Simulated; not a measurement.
Nudged elastic band run: C₂H₆B₂S

The input (input.yaml):

```yaml
crystal:
  periodic: [false, false, false]
  atoms:
    - { symbol: B, position_ang: [-0.230513, 1.597409, 1.377413] }
    - { symbol: C, position_ang: [0.053156, 0.128087, 0.927438] }
    - { symbol: S, position_ang: [1.056994, 0.17973, 2.247113] }
    - { symbol: B, position_ang: [-0.384285, -0.823693, -0.161314] }
    - { symbol: C, position_ang: [0.332702, -0.939479, -1.552435] }
    - { symbol: H, position_ang: [-1.206308, 1.808215, 2.03435] }
    - { symbol: H, position_ang: [0.353829, 2.478512, 0.819544] }
    - { symbol: H, position_ang: [-1.376884, -1.458923, 0.063362] }
    - { symbol: H, position_ang: [1.198079, -0.286348, -1.691446] }
    - { symbol: H, position_ang: [-0.388175, -0.756946, -2.361423] }
    - { symbol: H, position_ang: [0.656805, -1.983364, -1.682203] }
basis:
  gaussian: { orbitals: "6-31G*" }
hamiltonian:
  xc: b3lyp
neb:
  order_check: false
  images: 9
  f_tol: 0.05
  max_iterations: 14
  initial_path: idpp
  final_atoms:
    - { symbol: B, position_ang: [-0.41863365, 1.57239449, 1.36207057] }
    - { symbol: C, position_ang: [0.17605159, 0.20473735, 0.89617611] }
    - { symbol: S, position_ang: [1.3497768, 0.62085124, 1.9925108] }
    - { symbol: B, position_ang: [-0.16971519, -0.90722752, -0.06692244] }
    - { symbol: C, position_ang: [0.2923955, -0.9276802, -1.56641636] }
    - { symbol: H, position_ang: [-0.21428055, 2.53440945, 0.68232365] }
    - { symbol: H, position_ang: [-1.27686365, 1.56198981, 2.19348586] }
    - { symbol: H, position_ang: [-0.88367679, -1.77128525, 0.36043784] }
    - { symbol: H, position_ang: [0.91945968, -1.82225516, -1.70732886] }
    - { symbol: H, position_ang: [0.86103898, -0.05361761, -1.89464251] }
    - { symbol: H, position_ang: [-0.5701527, -1.0691166, -2.23129567] }
```

Run as:

```bash
$ dft run input.yaml --threads 1 --pin off --max-ram 2048MiB --backend cpu --events-out ev --progress --plain --runs-dir out
```

Output, in part (warnings, iteration lines):

```
NEB end point (image 0): max|allowed force component| = 9.430e-3 eV/Å (the criterion of neb.relax_end_points is 1.000e-2)
NEB end point (image 10): max|allowed force component| = 1.189e-2 eV/Å (the criterion of neb.relax_end_points is 1.000e-2)
NEB iter   1: max|band force component| = 3.829e0 eV/Å  barrier→ = 2.0878 eV  barrier← = 2.0878 eV  Δτ_max = 0.2000 Å  (324 SCF iters)
NEB iter   2: max|band force component| = 2.569e0 eV/Å  barrier→ = 1.0168 eV  barrier← = 1.0168 eV  Δτ_max = 0.1982 Å  (282 SCF iters)
NEB iter   3: max|band force component| = 8.780e-1 eV/Å  barrier→ = 0.6060 eV  barrier← = 0.6060 eV  Δτ_max = 0.1411 Å  (279 SCF iters)
NEB iter   4: max|band force component| = 4.434e-1 eV/Å  barrier→ = 0.5485 eV  barrier← = 0.5485 eV  CI = image 5  Δτ_max = 0.1428 Å  (278 SCF iters)
NEB iter   5: max|band force component| = 4.293e-1 eV/Å  barrier→ = 0.5317 eV  barrier← = 0.5317 eV  CI = image 5  Δτ_max = 0.1493 Å  (278 SCF iters)
NEB iter   6: max|band force component| = 2.570e-1 eV/Å  barrier→ = 0.5244 eV  barrier← = 0.5244 eV  CI = image 5  Δτ_max = 0.1243 Å  (277 SCF iters)
NEB iter   7: max|band force component| = 1.482e-1 eV/Å  barrier→ = 0.5219 eV  barrier← = 0.5219 eV  CI = image 5  Δτ_max = 0.1971 Å  (264 SCF iters)
NEB iter   8: max|band force component| = 7.757e-1 eV/Å  barrier→ = 0.5193 eV  barrier← = 0.5193 eV  CI = image 5  Δτ_max = 0.1002 Å  (269 SCF iters)
NEB iter   9: max|band force component| = 3.738e-1 eV/Å  barrier→ = 0.5172 eV  barrier← = 0.5172 eV  CI = image 5  Δτ_max = 0.1200 Å  (264 SCF iters)
NEB iter  10: max|band force component| = 2.559e-1 eV/Å  barrier→ = 0.5168 eV  barrier← = 0.5168 eV  CI = image 5  Δτ_max = 0.0720 Å  (256 SCF iters)
NEB iter  11: max|band force component| = 1.889e-1 eV/Å  barrier→ = 0.5164 eV  barrier← = 0.5164 eV  CI = image 5  Δτ_max = 0.2000 Å  (237 SCF iters)
NEB iter  12: max|band force component| = 3.273e-1 eV/Å  barrier→ = 0.5162 eV  barrier← = 0.5162 eV  CI = image 5  Δτ_max = 0.0997 Å  (247 SCF iters)
NEB iter  13: max|band force component| = 1.036e-1 eV/Å  barrier→ = 0.5161 eV  barrier← = 0.5161 eV  CI = image 5  Δτ_max = 0.1365 Å  (245 SCF iters)
NEB iter  14: max|band force component| = 2.190e-1 eV/Å  barrier→ = 0.5156 eV  barrier← = 0.5156 eV  CI = image 5  Δτ_max = 0.0684 Å  (252 SCF iters)
Error: NEB band did not converge after 14 iterations: max|band force component| = 2.19e-1 eV/Å (threshold 5.0e-2); raise `neb.max_iterations` in a new run, which can start from the last band evaluated (`neb.initial_path`, with `crystal.atoms` and `neb.final_atoms` set to its first and last images), …
```

It did not converge within its limit. The band didn't meet its force threshold, so its energies are provisional: the largest band force was still 0.22 eV/Å, and over the last iterations the top stayed at 0.52 eV.

Final band (atoms are numbered from 1 in the order of the input):

| image | path coordinate (Å) | energy (kcal/mol) | dihedral H7–B1–C2–S3 (°) |
| --- | --- | --- | --- |
| 0 | 0.00 | 0.0 | 98 |
| 1 | 0.78 | 0.1 | 98 |
| 2 | 1.56 | 0.5 | 96 |
| 3 | 2.34 | 5.5 | 69 |
| 4 | 3.11 | 9.8 | 38 |
| 5 | 3.89 | 11.9 | -1 |
| 6 | 4.56 | 10.3 | -31 |
| 7 | 5.22 | 6.6 | -60 |
| 8 | 5.88 | 1.6 | -88 |
| 9 | 6.54 | 0.1 | -97 |
| 10 | 7.21 | 0.0 | -98 |

Time of the run: 21 min on 1 thread of AMD EPYC (Zen 3) (shared host), peak memory 0.21 GiB.
